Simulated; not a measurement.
Molecular dynamics of CH3AlOSi

Input file:

```yaml
crystal:
  periodic: [false, false, false]
  atoms:
    - { symbol: O, position_ang: [-1.339273, -2.635293, 0.431944] }
    - { symbol: Si, position_ang: [-0.706128, -1.095831, 0.546481] }
    - { symbol: C, position_ang: [0.168987, 0.003741, -0.37652] }
    - { symbol: Al, position_ang: [0.828, 1.781934, -0.106092] }
    - { symbol: H, position_ang: [-1.180896, -3.070077, -0.418722] }
    - { symbol: H, position_ang: [0.61245, 2.583009, 1.255781] }
    - { symbol: H, position_ang: [1.61686, 2.432518, -1.332882] }
basis:
  gaussian: { orbitals: cc-pVDZ }
hamiltonian:
  xc: pbe0
  dispersion: d4
md:
  timestep: 0.5
  n_steps: 150
  ensemble: nvt_nose_hoover
  temperature: 300.0
  initial_velocities: maxwell_boltzmann
  seed: 72507
  nose_hoover: { tau: 300.0, chain_length: 1 }
scf:
  lower_state_search: "off"
```

Launched with:

```bash
$ dft run input.yaml --threads 1 --pin off --max-ram 2048MiB --backend cpu --events-out ev --progress --plain --runs-dir out
```

It starts from a relaxed structure.

Output, in part (one step line in 2, the closing report, with atoms numbered from 0):

```
md step     0: t =     0.00 fs  T =   300.0 K  F+E_penalty+E_count = -17594.32844024 eV  E_kin = 0.193890 eV  conserved = -17594.13455025 eV  (16 SCF iters)
md step     2: t =     1.00 fs  T =   290.9 K  F+E_penalty+E_count = -17594.32247936 eV  E_kin = 0.187978 eV  conserved = -17594.13450099 eV  (17 SCF iters)
md step     4: t =     2.00 fs  T =   267.9 K  F+E_penalty+E_count = -17594.30751413 eV  E_kin = 0.173142 eV  conserved = -17594.13437261 eV  (17 SCF iters)
md step     6: t =     3.00 fs  T =   243.0 K  F+E_penalty+E_count = -17594.29129638 eV  E_kin = 0.157037 eV  conserved = -17594.13425974 eV  (17 SCF iters)
md step     8: t =     4.00 fs  T =   226.7 K  F+E_penalty+E_count = -17594.28072576 eV  E_kin = 0.146509 eV  conserved = -17594.13421823 eV  (17 SCF iters)
md step    10: t =     5.00 fs  T =   223.1 K  F+E_penalty+E_count = -17594.27843109 eV  E_kin = 0.144185 eV  conserved = -17594.13424969 eV  (16 SCF iters)
md step    12: t =     6.00 fs  T =   229.3 K  F+E_penalty+E_count = -17594.28252141 eV  E_kin = 0.148193 eV  conserved = -17594.13433506 eV  (17 SCF iters)
md step    14: t =     7.00 fs  T =   237.3 K  F+E_penalty+E_count = -17594.28776372 eV  E_kin = 0.153339 eV  conserved = -17594.13443447 eV  (16 SCF iters)
md step    16: t =     8.00 fs  T =   237.6 K  F+E_penalty+E_count = -17594.28801788 eV  E_kin = 0.153543 eV  conserved = -17594.13448917 eV  (17 SCF iters)
md step    18: t =     9.00 fs  T =   225.0 K  F+E_penalty+E_count = -17594.27983500 eV  E_kin = 0.145400 eV  conserved = -17594.13445423 eV  (17 SCF iters)
md step    20: t =    10.00 fs  T =   202.4 K  F+E_penalty+E_count = -17594.26515000 eV  E_kin = 0.130825 eV  conserved = -17594.13434987 eV  (16 SCF iters)
md step    22: t =    11.00 fs  T =   179.2 K  F+E_penalty+E_count = -17594.25002393 eV  E_kin = 0.115794 eV  conserved = -17594.13426040 eV  (17 SCF iters)
md step    24: t =    12.00 fs  T =   163.5 K  F+E_penalty+E_count = -17594.23986872 eV  E_kin = 0.105671 eV  conserved = -17594.13423348 eV  (17 SCF iters)
md step    26: t =    13.00 fs  T =   158.4 K  F+E_penalty+E_count = -17594.23659379 eV  E_kin = 0.102399 eV  conserved = -17594.13423809 eV  (16 SCF iters)
md step    28: t =    14.00 fs  T =   163.8 K  F+E_penalty+E_count = -17594.24003430 eV  E_kin = 0.105834 eV  conserved = -17594.13425069 eV  (16 SCF iters)
md step    30: t =    15.00 fs  T =   177.9 K  F+E_penalty+E_count = -17594.24921764 eV  E_kin = 0.114979 eV  conserved = -17594.13429895 eV  (17 SCF iters)
md step    32: t =    16.00 fs  T =   196.0 K  F+E_penalty+E_count = -17594.26098952 eV  E_kin = 0.126663 eV  conserved = -17594.13439807 eV  (17 SCF iters)
md step    34: t =    17.00 fs  T =   208.9 K  F+E_penalty+E_count = -17594.26939429 eV  E_kin = 0.134984 eV  conserved = -17594.13449539 eV  (17 SCF iters)
md step    36: t =    18.00 fs  T =   208.0 K  F+E_penalty+E_count = -17594.26885998 eV  E_kin = 0.134451 eV  conserved = -17594.13450851 eV  (17 SCF iters)
md step    38: t =    19.00 fs  T =   192.8 K  F+E_penalty+E_count = -17594.25890567 eV  E_kin = 0.124600 eV  conserved = -17594.13442055 eV  (17 SCF iters)
md step    40: t =    20.00 fs  T =   171.5 K  F+E_penalty+E_count = -17594.24503728 eV  E_kin = 0.110867 eV  conserved = -17594.13429981 eV  (17 SCF iters)
md step    42: t =    21.00 fs  T =   155.8 K  F+E_penalty+E_count = -17594.23475175 eV  E_kin = 0.100678 eV  conserved = -17594.13421714 eV  (17 SCF iters)
md step    44: t =    22.00 fs  T =   153.5 K  F+E_penalty+E_count = -17594.23323107 eV  E_kin = 0.099186 eV  conserved = -17594.13420233 eV  (16 SCF iters)
md step    46: t =    23.00 fs  T =   166.0 K  F+E_penalty+E_count = -17594.24136533 eV  E_kin = 0.107274 eV  conserved = -17594.13426470 eV  (17 SCF iters)
md step    48: t =    24.00 fs  T =   187.3 K  F+E_penalty+E_count = -17594.25525210 eV  E_kin = 0.121061 eV  conserved = -17594.13438278 eV  (17 SCF iters)
md step    50: t =    25.00 fs  T =   206.3 K  F+E_penalty+E_count = -17594.26758939 eV  E_kin = 0.133312 eV  conserved = -17594.13449114 eV  (16 SCF iters)
md step    52: t =    26.00 fs  T =   212.5 K  F+E_penalty+E_count = -17594.27161249 eV  E_kin = 0.137335 eV  conserved = -17594.13451640 eV  (17 SCF iters)
md step    54: t =    27.00 fs  T =   203.2 K  F+E_penalty+E_count = -17594.26552930 eV  E_kin = 0.131352 eV  conserved = -17594.13444128 eV  (16 SCF iters)
md step    56: t =    28.00 fs  T =   184.9 K  F+E_penalty+E_count = -17594.25353789 eV  E_kin = 0.119491 eV  conserved = -17594.13433519 eV  (17 SCF iters)
md step    58: t =    29.00 fs  T =   166.9 K  F+E_penalty+E_count = -17594.24184915 eV  E_kin = 0.107884 eV  conserved = -17594.13427651 eV  (17 SCF iters)
md step    60: t =    30.00 fs  T =   155.2 K  F+E_penalty+E_count = -17594.23421492 eV  E_kin = 0.100288 eV  conserved = -17594.13426008 eV  (17 SCF iters)
md step    62: t =    31.00 fs  T =   151.6 K  F+E_penalty+E_count = -17594.23187731 eV  E_kin = 0.097981 eV  conserved = -17594.13425126 eV  (17 SCF iters)
md step    64: t =    32.00 fs  T =   156.9 K  F+E_penalty+E_count = -17594.23529492 eV  E_kin = 0.101406 eV  conserved = -17594.13426718 eV  (17 SCF iters)
md step    66: t =    33.00 fs  T =   169.2 K  F+E_penalty+E_count = -17594.24326900 eV  E_kin = 0.109332 eV  conserved = -17594.13434101 eV  (17 SCF iters)
md step    68: t =    34.00 fs  T =   181.4 K  F+E_penalty+E_count = -17594.25125960 eV  E_kin = 0.117244 eV  conserved = -17594.13444830 eV  (17 SCF iters)
md step    70: t =    35.00 fs  T =   184.1 K  F+E_penalty+E_count = -17594.25300605 eV  E_kin = 0.118962 eV  conserved = -17594.13450844 eV  (16 SCF iters)
md step    72: t =    36.00 fs  T =   172.1 K  F+E_penalty+E_count = -17594.24520653 eV  E_kin = 0.111231 eV  conserved = -17594.13447091 eV  (16 SCF iters)
md step    74: t =    37.00 fs  T =   149.4 K  F+E_penalty+E_count = -17594.23038460 eV  E_kin = 0.096539 eV  conserved = -17594.13436982 eV  (16 SCF iters)
md step    76: t =    38.00 fs  T =   125.6 K  F+E_penalty+E_count = -17594.21490319 eV  E_kin = 0.081185 eV  conserved = -17594.13426851 eV  (16 SCF iters)
md step    78: t =    39.00 fs  T =   110.7 K  F+E_penalty+E_count = -17594.20516066 eV  E_kin = 0.071529 eV  conserved = -17594.13420504 eV  (15 SCF iters)
md step    80: t =    40.00 fs  T =   110.5 K  F+E_penalty+E_count = -17594.20505123 eV  E_kin = 0.071434 eV  conserved = -17594.13421319 eV  (15 SCF iters)
md step    82: t =    41.00 fs  T =   124.2 K  F+E_penalty+E_count = -17594.21394072 eV  E_kin = 0.080253 eV  conserved = -17594.13430869 eV  (15 SCF iters)
md step    84: t =    42.00 fs  T =   142.6 K  F+E_penalty+E_count = -17594.22592543 eV  E_kin = 0.092134 eV  conserved = -17594.13444288 eV  (16 SCF iters)
md step    86: t =    43.00 fs  T =   153.0 K  F+E_penalty+E_count = -17594.23275123 eV  E_kin = 0.098914 eV  conserved = -17594.13452296 eV  (16 SCF iters)
md step    88: t =    44.00 fs  T =   147.9 K  F+E_penalty+E_count = -17594.22933430 eV  E_kin = 0.095565 eV  conserved = -17594.13449063 eV  (16 SCF iters)
md step    90: t =    45.00 fs  T =   129.4 K  F+E_penalty+E_count = -17594.21724682 eV  E_kin = 0.083618 eV  conserved = -17594.13438449 eV  (16 SCF iters)
md step    92: t =    46.00 fs  T =   106.9 K  F+E_penalty+E_count = -17594.20256665 eV  E_kin = 0.069057 eV  conserved = -17594.13429498 eV  (17 SCF iters)
md step    94: t =    47.00 fs  T =    88.7 K  F+E_penalty+E_count = -17594.19076333 eV  E_kin = 0.057324 eV  conserved = -17594.13425033 eV  (17 SCF iters)
md step    96: t =    48.00 fs  T =    79.6 K  F+E_penalty+E_count = -17594.18485197 eV  E_kin = 0.051467 eV  conserved = -17594.13421890 eV  (17 SCF iters)
md step    98: t =    49.00 fs  T =    82.7 K  F+E_penalty+E_count = -17594.18682300 eV  E_kin = 0.053475 eV  conserved = -17594.13420437 eV  (17 SCF iters)
md step   100: t =    50.00 fs  T =    99.0 K  F+E_penalty+E_count = -17594.19737551 eV  E_kin = 0.064010 eV  conserved = -17594.13424840 eV  (17 SCF iters)
md step   102: t =    51.00 fs  T =   124.2 K  F+E_penalty+E_count = -17594.21367806 eV  E_kin = 0.080240 eV  conserved = -17594.13435469 eV  (17 SCF iters)
md step   104: t =    52.00 fs  T =   148.3 K  F+E_penalty+E_count = -17594.22933344 eV  E_kin = 0.095833 eV  conserved = -17594.13445999 eV  (17 SCF iters)
md step   106: t =    53.00 fs  T =   162.0 K  F+E_penalty+E_count = -17594.23816118 eV  E_kin = 0.104678 eV  conserved = -17594.13449303 eV  (17 SCF iters)
md step   108: t =    54.00 fs  T =   162.3 K  F+E_penalty+E_count = -17594.23830898 eV  E_kin = 0.104922 eV  conserved = -17594.13444931 eV  (17 SCF iters)
md step   110: t =    55.00 fs  T =   153.7 K  F+E_penalty+E_count = -17594.23261777 eV  E_kin = 0.099365 eV  conserved = -17594.13436763 eV  (18 SCF iters)
md step   112: t =    56.00 fs  T =   144.3 K  F+E_penalty+E_count = -17594.22634838 eV  E_kin = 0.093239 eV  conserved = -17594.13427543 eV  (18 SCF iters)
md step   114: t =    57.00 fs  T =   142.7 K  F+E_penalty+E_count = -17594.22523095 eV  E_kin = 0.092232 eV  conserved = -17594.13421427 eV  (17 SCF iters)
md step   116: t =    58.00 fs  T =   154.5 K  F+E_penalty+E_count = -17594.23284282 eV  E_kin = 0.099866 eV  conserved = -17594.13424417 eV  (18 SCF iters)
md step   118: t =    59.00 fs  T =   176.7 K  F+E_penalty+E_count = -17594.24725018 eV  E_kin = 0.114211 eV  conserved = -17594.13436678 eV  (18 SCF iters)
md step   120: t =    60.00 fs  T =   197.9 K  F+E_penalty+E_count = -17594.26102291 eV  E_kin = 0.127924 eV  conserved = -17594.13449554 eV  (17 SCF iters)
md step   122: t =    61.00 fs  T =   206.2 K  F+E_penalty+E_count = -17594.26630975 eV  E_kin = 0.133251 eV  conserved = -17594.13453005 eV  (17 SCF iters)
md step   124: t =    62.00 fs  T =   197.8 K  F+E_penalty+E_count = -17594.26072744 eV  E_kin = 0.127819 eV  conserved = -17594.13445699 eV  (16 SCF iters)
md step   126: t =    63.00 fs  T =   178.8 K  F+E_penalty+E_count = -17594.24826455 eV  E_kin = 0.115528 eV  conserved = -17594.13435718 eV  (16 SCF iters)
md step   128: t =    64.00 fs  T =   158.1 K  F+E_penalty+E_count = -17594.23479161 eV  E_kin = 0.102182 eV  conserved = -17594.13429482 eV  (16 SCF iters)
md step   130: t =    65.00 fs  T =   142.1 K  F+E_penalty+E_count = -17594.22434362 eV  E_kin = 0.091834 eV  conserved = -17594.13425411 eV  (16 SCF iters)
md step   132: t =    66.00 fs  T =   134.9 K  F+E_penalty+E_count = -17594.21960165 eV  E_kin = 0.087181 eV  conserved = -17594.13422082 eV  (16 SCF iters)
md step   134: t =    67.00 fs  T =   139.4 K  F+E_penalty+E_count = -17594.22248820 eV  E_kin = 0.090112 eV  conserved = -17594.13423175 eV  (16 SCF iters)
md step   136: t =    68.00 fs  T =   154.3 K  F+E_penalty+E_count = -17594.23214350 eV  E_kin = 0.099746 eV  conserved = -17594.13431444 eV  (16 SCF iters)
md step   138: t =    69.00 fs  T =   171.8 K  F+E_penalty+E_count = -17594.24349912 eV  E_kin = 0.111055 eV  conserved = -17594.13442982 eV  (16 SCF iters)
md step   140: t =    70.00 fs  T =   181.4 K  F+E_penalty+E_count = -17594.24969841 eV  E_kin = 0.117261 eV  conserved = -17594.13449972 eV  (17 SCF iters)
md step   142: t =    71.00 fs  T =   176.8 K  F+E_penalty+E_count = -17594.24664421 eV  E_kin = 0.114295 eV  conserved = -17594.13449001 eV  (17 SCF iters)
md step   144: t =    72.00 fs  T =   159.1 K  F+E_penalty+E_count = -17594.23506671 eV  E_kin = 0.102857 eV  conserved = -17594.13442464 eV  (17 SCF iters)
md step   146: t =    73.00 fs  T =   134.9 K  F+E_penalty+E_count = -17594.21925553 eV  E_kin = 0.087213 eV  conserved = -17594.13432413 eV  (17 SCF iters)
md step   148: t =    74.00 fs  T =   114.1 K  F+E_penalty+E_count = -17594.20560761 eV  E_kin = 0.073731 eV  conserved = -17594.13421501 eV  (17 SCF iters)
md step   150: t =    75.00 fs  T =   106.6 K  F+E_penalty+E_count = -17594.20069377 eV  E_kin = 0.068910 eV  conserved = -17594.13417272 eV  (17 SCF iters)
Total energy: -17594.20072553 eV, -646.5749508858 hartree
Atom 0 at    -1.101152    -2.713603     0.339447 Å, force    -0.038509    -0.012943    -0.106941 eV/Å
Atom 1 at    -0.847853    -1.076963     0.613768 Å, force     0.085465    -0.209221    -0.184263 eV/Å
Atom 2 at    -0.144998     0.145894    -0.327438 Å, force     0.301333     0.596250     0.269016 eV/Å
Atom 3 at     0.938392     1.759927    -0.125654 Å, force    -0.361637    -1.399229    -1.046263 eV/Å
Atom 4 at    -0.800486    -3.041281    -0.526337 Å, force    -0.043282     0.184895     0.262094 eV/Å
Atom 5 at     0.939516     2.794676     0.989062 Å, force    -0.044703     0.650168     0.785589 eV/Å
Atom 6 at     1.865127     1.804511    -1.426420 Å, force     0.101333     0.190080     0.020767 eV/Å
Dipole moment:    -0.017224    -0.315185    -0.034127 e Å
```

The run went to its last step. The conserved energy stayed within 0.054 meV per atom of its start (net change 0.054 meV per atom), so the integration is sound. The mean temperature of the second half is 52 % below the set value. A run of 0.075 ps of so small a system gives no equilibrium averages.

The same pairs are bonded in the first frame and the last. Pairs count as bonded within 1.25 times the sum of covalent radii (0.12 Å more for H–H).

Last frame:

```xyz
7
Properties=species:S:1:pos:R:3
O -1.101 -2.714 0.339
Si -0.848 -1.077 0.614
C -0.145 0.146 -0.327
Al 0.938 1.760 -0.126
H -0.800 -3.041 -0.526
H 0.940 2.795 0.989
H 1.865 1.804 -1.426
```

The run took 6.5 min on 1 thread of Intel(R) Xeon(R) Platinum 8259CL CPU @ 2.50GHz (Skylake/Cascade Lake) (shared host), peak memory 0.17 GiB.
